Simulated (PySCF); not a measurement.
Ground-state electric properties of a mixed set of molecules.

All values: CAM-B3LYP/def2-SVPD (PySCF) at GFN2-xTB geometries, gas phase, one conformer each. Core orbitals are frozen in the response; Δα² is half the sum of the squared differences of the principal polarisabilities.

Task: Rank by HOMO–LUMO gap, highest first.
A. `C=C([SiH2][SiH2]N)SC`
B. `C[C@@H](Cl)[C@@H]1[C@H](F)[C@@H]1F`
C. `CS[Si@@H]1CC[SiH2]N1`
D. `C#C/C=C/Cl`
E. `Cn1cpc(Cl)n1`
F. `N#C[SiH2]C[C@@H](F)[SiH2]N`

Result: B (10.62 eV), F (9.76 eV), C (8.93 eV), E (8.38 eV), D (8.17 eV), A (7.95 eV).

Task: Rank by dipole moment, highest first.
A. `C#C/C=C/Cl`
B. `[N:1]#[C:2][SiH2:3][CH2:4][C@@H:5]([F:6])[SiH2:7][NH2:8]` with C2–Si3–C4–C5 64°, Si3–C4–C5–F6 55°, C4–C5–Si7–N8 -59°, C5–Si7–N8–H -45° and 177°
C. `[CH3:1][S:2][Si@@H:3]1[CH2:4][CH2:5][SiH2:6][NH:7]1` with C1–S2–Si3–C4 180°, S2–Si3–C4–C5 -149°, Si3–C4–C5–Si6 38°, C4–C5–Si6–N7 -30°, C5–Si6–N7–Si3 9°
D. `Cn1cpc(Cl)n1`
E. `[CH2:1]=[C:2]([SiH2:3][SiH2:4][NH2:5])[S:6][CH3:7]` with C1–C2–Si3–Si4 68°, C2–Si3–Si4–N5 -145°, Si3–Si4–N5–H -173° and 48°, C1–C2–S6–C7 -1°
F. `[F:1][C:2]([F:3])=[C:4]([F:5])[S:6][C@H:7]1[CH2:8][SiH2:9]1` with C2–C4–S6–C7 -31°, C4–S6–C7–C8 -135°

Result: B (4.71 D), D (4.25 D), F (3.00 D), E (1.88 D), C (1.37 D), A (1.00 D).

Task: Rank by HOMO energy, lowest first.
A. `c1(Cl)pcn(n1)C`
B. `C=C1C=C1Cl`
C. `FC(F)=C(F)S[C@H]1C[SiH2]1`
D. `C[C@@H](Cl)[C@@H]1[C@H](F)[C@@H]1F`
E. `C#C/C=C/Cl`
F. `C#CCS[SiH2]C(F)(F)F`

Result: D (-9.77 eV), F (-8.91 eV), E (-8.39 eV), A (-8.16 eV), C (-7.84 eV), B (-7.59 eV).

All values together:

| SMILES | formula | μ (D) | HOMO (eV) | LUMO (eV) | α (Å³) | Δα (Å³) | electrons | α per electron (Å³) |
| --- | --- | --- | --- | --- | --- | --- | --- | --- |
| N#C[SiH2]C[C@@H](F)[SiH2]N | C3H9FN2Si2 | 4.71 | -9.23 | 0.53 | 14.61 | 4.00 | 78 | 0.187 |
| FC(F)=C(F)S[C@H]1C[SiH2]1 | C4H5F3SSi | 3.00 | -7.84 | 0.41 | 14.20 | 3.94 | 86 | 0.165 |
| C#C[Si@H](F)SCC(F)F | C4H5F3SSi | 1.34 | -8.75 | -0.01 | 13.65 | 7.03 | 86 | 0.159 |
| CS[Si@@H]1CC[SiH2]N1 | C3H11NSSi2 | 1.37 | -7.99 | 0.94 | 16.57 | 5.15 | 80 | 0.207 |
| C#C/C=C/Cl | C4H3Cl | 1.00 | -8.39 | -0.22 | 9.62 | 9.43 | 44 | 0.219 |
| C#CCS[SiH2]C(F)(F)F | C4H5F3SSi | 3.75 | -8.91 | 0.29 | 13.92 | 4.45 | 86 | 0.162 |
| C[C@@H](Cl)[C@@H]1[C@H](F)[C@@H]1F | C5H7ClF2 | 3.00 | -9.77 | 0.85 | 10.77 | 2.53 | 72 | 0.150 |
| C=C1C=C1Cl | C4H3Cl | 1.51 | -7.59 | 0.37 | 9.09 | 5.74 | 44 | 0.207 |
| C=C([SiH2][SiH2]N)SC | C3H11NSSi2 | 1.88 | -7.47 | 0.48 | 18.06 | 5.95 | 80 | 0.226 |
| Cn1cpc(Cl)n1 | C3H4ClN2P | 4.25 | -8.16 | 0.22 | 12.80 | 6.83 | 68 | 0.188 |

Conformers: `[N:1]#[C:2][SiH2:3][CH2:4][C@@H:5]([F:6])[SiH2:7][NH2:8]` with C2–Si3–C4–C5 64°, Si3–C4–C5–F6 55°, C4–C5–Si7–N8 -59°, C5–Si7–N8–H -45° and 177°; `[F:1][C:2]([F:3])=[C:4]([F:5])[S:6][C@H:7]1[CH2:8][SiH2:9]1` with C2–C4–S6–C7 -31°, C4–S6–C7–C8 -135°; `[CH:1]#[C:2][Si@H:3]([F:4])[S:5][CH2:6][CH:7]([F:8])[F:9]` with C2–Si3–S5–C6 149°, Si3–S5–C6–C7 76°, S5–C6–C7–F8 56°; `[CH3:1][S:2][Si@@H:3]1[CH2:4][CH2:5][SiH2:6][NH:7]1` with C1–S2–Si3–C4 180°, S2–Si3–C4–C5 -149°, Si3–C4–C5–Si6 38°, C4–C5–Si6–N7 -30°, C5–Si6–N7–Si3 9°; `[CH:1]#[C:2][CH2:3][S:4][SiH2:5][C:6]([F:7])([F:8])[F:9]` with C2–C3–S4–Si5 -61°, C3–S4–Si5–C6 -176°; `[CH3:1][C@@H:2]([Cl:3])[C@@H:4]1[C@H:5]([F:6])[C@@H:7]1[F:8]` with C1–C2–C4–C5 149°; `[CH2:1]=[C:2]([SiH2:3][SiH2:4][NH2:5])[S:6][CH3:7]` with C1–C2–Si3–Si4 68°, C2–Si3–Si4–N5 -145°, Si3–Si4–N5–H -173° and 48°, C1–C2–S6–C7 -1°.

Task: How closely does the mean polarisability follow the number of electrons in this set?

Result: The correlation coefficient is 0.77; α per electron runs from 0.150 to 0.226 Å³.

Cost: 10 timed runs behind this (TDDFT CAM-B3LYP/def2-SVPD; inputs of 8 to 18 atoms) needed 10 s to 3.1 min of wall time each (median 1.8 min), on one thread of various Arm Neoverse and Intel Xeon processors (where recorded). Some hosts were shared with other jobs.
